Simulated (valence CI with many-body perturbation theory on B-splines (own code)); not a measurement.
The numbers below are computed, except where a source is named.
# Ladder of approximations for Db39+

Level of theory: relativistic CI+MBPT: six valence electrons over a frozen Dirac-Fock core [Kr] 4d10 4f14, a basis of 9 s, 9 p, 8 d, 6 f, 3 g, 1 h functions for each j, with the one-electron correlation potential Σ1, the two-electron term Σ2, the three-electron term Σ3, Breit, model QED; selected CI, second order for the rest, scaled by the run's own slope (own B-spline code, finite nucleus).

No measured spectrum was set against this ion. As an estimate, large intervals hold to a few tenths of a per cent, small ones and those within an open d or f shell to about a per cent. Among the levels kept, up to 340 cm⁻¹ of a level comes from second order outside the variational space, and about a tenth of that is noise between levels of different J, which matters for small intervals. The list stops below the first excitations out of the core. The start configuration was taken from a lighter ion of the sequence.

Each rung adds one term. CI alone is the Dirac-Coulomb CI over the frozen core; QED comes last and gives the full result, which names the levels. Energies are above (5s^2 5p1/2^2 5p3/2^2) J=2 on the same rung, in cm⁻¹.

Levels are named by their leading jj configuration (3d3/2^4 stands for four electrons in 3d with j = 3/2), which in mixed levels can hold well under half, so a name can repeat and another be missing.

| Level | CI alone |
| --- | --- |
| (5s^2 5p1/2^2 5p3/2^2) J=0 | 58057 |
| (5s^2 5p1/2^2 5p3/2 5d3/2) J=2 | 1168490 |
| (5s^2 5p1/2^2 5p3/2 5d3/2) J=0 | 1185610 |
| (5s^2 5p1/2^2 5p3/2 5d3/2) J=1 | 1192790 |
| (5s^2 5p1/2^2 5p3/2 5d3/2) J=3 | 1194360 |
| (5s^2 5p1/2 5p3/2^3) J=1 | 1353040 |
| (5s^2 5p1/2 5p3/2^3) J=2 | 1380430 |
| (5s^2 5p1/2^2 5p3/2 5d5/2) J=4 | 1414830 |
| (5s^2 5p1/2^2 5p3/2 5d5/2) J=2 | 1444210 |
| (5s^2 5p1/2^2 5p3/2 5d5/2) J=3 | 1514570 |
| (5s^2 5p1/2^2 5p3/2 5d5/2) J=1 | 1535670 |
| (5s 5p1/2^2 5p3/2^3) J=2 | 2153060 |
| (5s 5p1/2^2 5p3/2^3) J=1 | 2236510 |
| (5s^2 5p1/2^2 5d3/2^2) J=2 | 2357250 |

(1) What do these energies become with core correlation, Breit and QED?

(2) How does the ionisation energy move along the ladder, and which term matters most?

Answers

(1) (5s^2 5p1/2^2 5p3/2^2) J=0 56294 (-1763); (5s^2 5p1/2^2 5p3/2 5d3/2) J=2 1166680 (-1810); (5s^2 5p1/2^2 5p3/2 5d3/2) J=0 1183390 (-2226); (5s^2 5p1/2^2 5p3/2 5d3/2) J=1 1189580 (-3209); (5s^2 5p1/2^2 5p3/2 5d3/2) J=3 1191950 (-2418); (5s^2 5p1/2 5p3/2^3) J=1 1353750 (+714); (5s^2 5p1/2 5p3/2^3) J=2 1380070 (-359); (5s^2 5p1/2^2 5p3/2 5d5/2) J=4 1412040 (-2786); (5s^2 5p1/2^2 5p3/2 5d5/2) J=2 1438550 (-5659); (5s^2 5p1/2^2 5p3/2 5d5/2) J=3 1502360 (-12210); (5s^2 5p1/2^2 5p3/2 5d5/2) J=1 1525450 (-10221); (5s 5p1/2^2 5p3/2^3) J=2 2149150 (-3914); (5s 5p1/2^2 5p3/2^3) J=1 2226640 (-9875); (5s^2 5p1/2^2 5d3/2^2) J=2 2352790 (-4463).

(2) CI alone 1476.5, + Σ1 1478.8, + Σ2 1480.1, + Σ3 1479.7, + Breit 1478.5, + QED 1478.3 eV. The largest step is Σ1, 2.3 eV.

Run time: the run behind this needed 7.1 min (wall time) on one thread of Intel Xeon at 2.3 GHz. The host was shared, so the time is rough.
